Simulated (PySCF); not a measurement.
Someone meant to run BHANDHLYP/6-31G* (PySCF) on CH6MgOSi, singlet, geometry from GFN2-xTB (such geometries of metal compounds can be far from the true shape).

Here is a job for PySCF.
```python
from pyscf import gto, scf, dft

mol = gto.Mole()
mol.atom = '''
    Mg   -0.34070015    0.10170999    1.30983626
    C    -1.82295132    1.50203206    1.71507861
    H    -2.50855082    1.15597099    2.48058177
    H    -2.35754365    1.65362157    0.78154807
    H    -1.36841425    2.43702297    2.02776848
    O     0.37362159   -0.31996842   -0.25504715
    Si    1.03905926   -0.73722157   -1.64782926
    H     0.03058579   -1.41998839   -2.48027717
    H     2.16670806   -1.65102250   -1.37299012
    H     1.52752203    0.47253235   -2.33515085
'''
mol.basis = '6-31g*'
mol.verbose = 3
mol.build()

mf = dft.RKS(mol)
mf = mf.define_xc_('0.5*HF + 0.5*B88, LYP', xctype='GGA')
mf.kernel()
```

It wrote (shortened):

```
converged SCF energy = -580.671128285647
```

**Question.** What went wrong, and how is it mended?

**Answer.** The hybrid was given through define_xc_ with an HF term. The run ends without an error, but the exact-exchange term is dropped: -580.67113 Eh against -606.46449 Eh for the correct input. Mend: mf.xc = 'bhandhlyp'.
```diff
 mf = dft.RKS(mol)
-mf = mf.define_xc_('0.5*HF + 0.5*B88, LYP', xctype='GGA')
+mf.xc = 'bhandhlyp'
 mf.kernel()
```
